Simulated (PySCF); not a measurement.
# Radial density of Th⁶⁰⁺ (thorium, charge +60)

UHF, [Ar] 3d10 4s2, closed-shell 1S. All numbers are calculated (PySCF 2.14, the spin-free X2C one-electron Hamiltonian (Gaussian nucleus), in an uncontracted even-tempered set (18 s from 9.5 bohr⁻², ratio 2.5; 14 p from 12 bohr⁻², ratio 2.5; 7 d from 22 bohr⁻², ratio 2.5; 4 f from 54 bohr⁻², ratio 2.7; 4 g from 82 bohr⁻², ratio 2.7)).

| r (bohr) | 4πr²ρ (e/bohr) |
| --- | --- |
| 0.0186 | 110.3 |
| 0.0312 | 149.6 |
| 0.0525 | 160.8 |
| 0.0884 | 126.2 |
| 0.149 | 132.0 |
| 0.250 | 29.01 |
| 0.421 | 3.761 |
| 0.707 | 0.02157 |

Densities and radii are taken from the X2C orbitals without a picture-change correction, which distorts them close to the nucleus.

Spin-orbit coupling, which splits the p, d and f shells strongly at this Z, is absent.
